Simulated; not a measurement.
A nudged elastic band was laid between two geometries of Cl2H2Si + FH + H2O (10 atoms, charge 0, multiplicity 1).

The calculation used RKS PBE-D4/def2-SVP.

| Item | Value |
| --- | --- |
| movable images | 7 |
| climbing image | yes |
| spring | 5.0 eV/Å² |
| optimiser | quadratic models (default) |
| start path | through a guess of the saddle point |
| force threshold | 0.05 eV/Å |
| iteration limit | 60 |
| end points | relaxed |

First end point:

```xyz
10
Properties=species:S:1:pos:R:3
Si -0.999 0.588 -0.993
H -0.658 -0.854 -1.140
Cl -1.419 1.268 -2.921
Cl 0.740 1.644 -0.417
H -2.152 0.996 -0.151
H 0.100 -0.747 1.447
F -0.854 -0.541 1.335
H 1.867 -1.521 0.673
O 1.631 -0.839 1.329
H 1.744 0.008 0.838
```

Last end point:

```xyz
10
Properties=species:S:1:pos:R:3
Si -1.283 1.167 -0.165
H 1.902 -2.005 -1.717
Cl -1.358 -0.265 -1.618
Cl 0.523 2.161 -0.161
H -2.377 2.156 -0.350
H 0.158 -0.836 1.605
F -1.494 0.483 1.305
H 1.587 -1.781 -1.049
O 0.945 -0.972 1.045
H 1.397 -0.109 1.105
```

Q: Which bonds break or form, and what moves?

A: Bonds broken: Si1–H2, H6–F7, H8–O9. Bonds formed: Si1–F7, H2–H8, H6–O9. Cl2H2Si + FH + H2O becomes Cl2FHSi + H2 + H2O.

Q: Give the energies along the band, and the barrier.

A: It converged. The highest image is number 3 of 0 to 8, 0.67 eV above the first end and 1.24 eV above the last; the last end lies 0.57 eV below the first. A vibrational analysis at the climbing image gives one clearly imaginary mode, 378i cm⁻¹: a first-order saddle point. The orbitals stay closed-shell, which can raise the energy where a bond breaks towards radicals; this wasn't checked here.

```
image  path coordinate (Å)  energy (eV)  Si1–H2 (Å)  H6–F7 (Å)  H8–O9 (Å)
    0                 0.00         0.00        1.49       0.98       0.98
    1                 0.77         0.02        1.49       0.98       0.98
    2                 1.55         0.25        1.50       1.03       0.99
    3                 2.33         0.67        1.63       1.50       1.13
    4                 3.20         0.02        2.28       1.87       1.80
    5                 4.09        -0.49        3.07       2.10       2.18
    6                 4.97        -0.55        3.82       2.11       2.28
    7                 5.85        -0.55        4.34       2.10       2.27
    8                 6.73        -0.57        4.76       2.14       2.33
```

Q: What is the geometry of the highest image?

A: 
```xyz
10
Properties=species:S:1:pos:R:3:forces:R:3
Si -0.869 0.461 -0.526 0.02 -0.02 -0.02
H 0.111 -0.787 -0.884 0.00 0.01 0.01
Cl -1.214 0.467 -2.631 -0.01 0.00 0.00
Cl 0.711 1.842 -0.080 0.01 -0.01 0.01
H -2.142 1.168 -0.186 0.00 0.00 0.00
H 0.421 -0.821 1.382 -0.01 0.00 0.00
F -0.969 -0.346 1.058 -0.01 -0.01 0.02
H 0.888 -0.985 -0.053 0.01 0.02 0.02
O 1.366 -0.969 0.974 -0.01 -0.01 -0.02
H 1.697 -0.030 0.947 0.01 0.01 -0.01
```

Q: What are the harmonic wavenumbers there?

A: 378i, 57, 127, 165, 277, 397, 407, 472, 499, 521, 557, 684, 716, 833, 983, 1201, 1377, 1461, 1591, 1644, 1941, 2194, 2807, 3413 cm⁻¹.

Time of the run: 5.4 min on 2 threads of Arm Neoverse V1 (shared host), peak memory 0.15 GiB.
